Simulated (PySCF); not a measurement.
Isomers of C6H13N, from PBE0-D3(BJ)/def2-SVP geometry optimisation, gas phase in PySCF 2.14.0. One conformer each, no zero-point energy, no frequencies.

Task: Which is lowest in electronic energy at this level?
A. `[CH3:1][CH2:2][N:3]1[CH2:4][CH2:5][CH2:6][CH2:7]1` with C1–C2–N3–C4 -172°, C2–N3–C4–C5 -172°, N3–C4–C5–C6 29°, C4–C5–C6–C7 -4°, C5–C6–C7–N3 -22° (1-ethylpyrrolidine): A = 5680, B = 1784, C = 1478 MHz, dipole 0.36 D
B. `[CH2:1]=[N:2][C@H:3]([CH3:4])[CH2:5][CH2:6][CH3:7]` with C1–N2–C3–C4 -115°, N2–C3–C5–C6 -62°, C3–C5–C6–C7 -179°: A = 3926, B = 1545, C = 1190 MHz, dipole 1.25 D
C. `[CH3:1][C:2]([CH3:3])=[N:4][CH:5]([CH3:6])[CH3:7]` with C2–N4–C5–C6 -109° (2-isopropyliminopropane): A = 4251, B = 1507, C = 1444 MHz, dipole 1.81 D

Result: A. That is 1-ethylpyrrolidine (`CCN1CCCC1`), 3.2 kcal/mol below the next.

```json
{"SMILES": "CCN1CCCC1", "mapped SMILES": "[CH3:1][CH2:2][N:3]1[CH2:4][CH2:5][CH2:6][CH2:7]1", "E (Eh)": "-290.66428", "relative (kcal/mol)": "0.0", "relative (kJ/mol)": "0.0", "dipole (D)": "0.36"}
{"SMILES": "CC(C)=NC(C)C", "mapped SMILES": "[CH3:1][C:2]([CH3:3])=[N:4][CH:5]([CH3:6])[CH3:7]", "E (Eh)": "-290.65916", "relative (kcal/mol)": "3.2", "relative (kJ/mol)": "13.5", "dipole (D)": "1.81"}
{"SMILES": "C=N[C@H](C)CCC", "mapped SMILES": "[CH2:1]=[N:2][C@H:3]([CH3:4])[CH2:5][CH2:6][CH3:7]", "E (Eh)": "-290.64649", "relative (kcal/mol)": "11.2", "relative (kJ/mol)": "46.7", "dipole (D)": "1.25"}
```

As drawn, the highest has a C=N bond, which the lowest lacks.

Run times: 3 timed runs behind this (PBE0-D3(BJ)/def2-SVP geometry optimisation; inputs of 20 atoms) needed 46 to 88 s of wall time each, on one thread of Arm Neoverse V1 or Arm Neoverse V2 (where recorded). Some hosts were shared, so the times are rough.
